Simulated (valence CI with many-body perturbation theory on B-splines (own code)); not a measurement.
Results of a calculation; reference values are marked as such.
**Sensitivity of CI+MBPT for Og⁸⁵⁺**

Method: relativistic CI+MBPT: five valence electrons over a frozen Dirac-Fock core [Ar] 3d10, a basis of 6 s, 6 p, 5 d, 3 f, 1 g functions for each j, with the one-electron correlation potential Σ1, the two-electron term Σ2, the three-electron term Σ3, Breit, model QED; selected CI, second order for the rest, scaled by the run's own slope (own B-spline code, finite nucleus).

The last digits are not significant, and no measured levels were compared; by estimate large intervals hold to a few tenths of a per cent, small ones and those within an open d or f shell to about a per cent. Among the levels kept, up to 490 cm⁻¹ of a level comes from second order outside the variational space, and about a tenth of that is noise between levels of different J, which matters for small intervals. The start configuration was taken from a lighter ion of the sequence.

The reference run has the lowest level (4s^2 4p1/2^2 4p3/2) J=3/2 and an ionisation energy of 7580.13 eV. Its largest variational space holds 10000 state functions.

Levels are named by their leading jj configuration (3d3/2^4 stands for four electrons in 3d with j = 3/2), which in mixed levels can hold well under half, so a name can repeat and another be missing. Letters in brackets count levels of one name in rising energy.

Changed runs:
A. scale of Σ1 1 → 0; scale of Σ2 1 → 0; three-electron term on → off
B. scale of Σ1 1 → 0.8
C. hole-hole ladder in Σ2 on → off
D. start configuration 4s2 4p3 → 4s2 4p4 (bad on purpose)

Excitation energies of the reference run in cm⁻¹, and shifts in cm⁻¹:

| Level | Reference | A | B | C |
| --- | --- | --- | --- | --- |
| (4s^2 4p1/2^2 4d3/2) J=3/2 | 2611180 | +7232 | +867 | -40 |
| (4s^2 4p1/2^2 4d5/2) J=5/2 | 4504980 | +9664 | +313 | -59 |
| (4s^2 4p1/2^2 4f5/2) J=5/2 | 7252510 | +13909 | +555 | -383 |
| (4s^2 4p1/2^2 4f7/2) J=7/2 | 7870270 | +11337 | +118 | -390 |
| (4s^2 4p1/2 4p3/2^2) J=3/2 | 10479200 | -17694 | -1782 | -264 |
| (4s^2 4p1/2 4p3/2^2) J=5/2 | 10550200 | -16606 | -1779 | -238 |
| (4s^2 4p1/2 4p3/2^2) J=1/2 | 10660500 | -15492 | -1781 | -131 |
| (4s 4p1/2^2 4p3/2^2) J=5/2 | 12298200 | -12971 | -1150 | -212 |
| (4s 4p1/2^2 4p3/2^2) J=1/2 | 12534300 | -8593 | -1146 | -70 |
| (4s 4p1/2^2 4p3/2^2) J=3/2 | 12545000 | -6007 | -1136 | -147 |
| (4s^2 4p1/2 4p3/2 4d3/2) J=5/2 [a] | 13064100 | -11149 | -912 | -330 |
| (4s^2 4p1/2 4p3/2 4d3/2) J=3/2 [a] | 13082200 | -10137 | -915 | -321 |
| Ionisation energy (eV) | 7580.13 | -2.30 | -0.36 | -0.05 |

Run D: It gave no result: the electrons of core and valence do not add up to the charge. The program said: "core and valence hold 34 electrons, the ion has 33".

Run times: 4 of the runs behind this needed 27 to 29 s of wall time each, on one thread of Arm Neoverse V2. The hosts were shared, so the times are rough.
